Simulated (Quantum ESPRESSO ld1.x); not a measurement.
Np46+, configuration [Kr] 4d10 4f1. All-electron calculation, Dirac Kohn-Sham, LDA (Slater exchange, Perdew-Zunger correlation), spin-unpolarised, spherical densities, point nucleus; open shells are shared between the two j in proportion to 2j + 1. Program: ld1.x of Quantum ESPRESSO 7.5.

Radial electron density D(r) = 4 pi r^2 rho(r):

| r (bohr) | D(r) (e/bohr) |
|---|---|
| 0.0007735 | 17.64 |
| 0.0009833 | 24.12 |
| 0.00125 | 32.63 |
| 0.001589 | 43.56 |
| 0.00202 | 57.14 |
| 0.002568 | 73.34 |
| 0.003265 | 91.59 |
| 0.00415 | 110.5 |
| 0.005276 | 127.7 |
| 0.006707 | 140.2 |
| 0.008526 | 145.1 |
| 0.01084 | 141.4 |
| 0.01378 | 132.6 |
| 0.01752 | 126.9 |
| 0.02227 | 133.5 |
| 0.02808 | 153.4 |
| 0.0357 | 175.6 |
| 0.04538 | 179.2 |
| 0.05769 | 160.5 |
| 0.07334 | 146.8 |
| 0.09324 | 160.0 |
| 0.1185 | 169.0 |
| 0.1507 | 131.2 |
| 0.1916 | 83.06 |
| 0.2435 | 80.55 |
| 0.3096 | 84.40 |
| 0.3935 | 50.47 |
| 0.5003 | 14.39 |
| 0.636 | 1.725 |
| 0.8085 | 0.07295 |
| 1.028 | 0.0008578 |

D(r) has 4 maxima, at r = 0.00866, 0.0416, 0.112, 0.286 bohr, and minima at 0.0178, 0.0733, 0.216 bohr, inside which lie 2.08, 10.96, 29.29 electrons.

The calculation behind this took 1.4 s on one thread (processor not recorded).
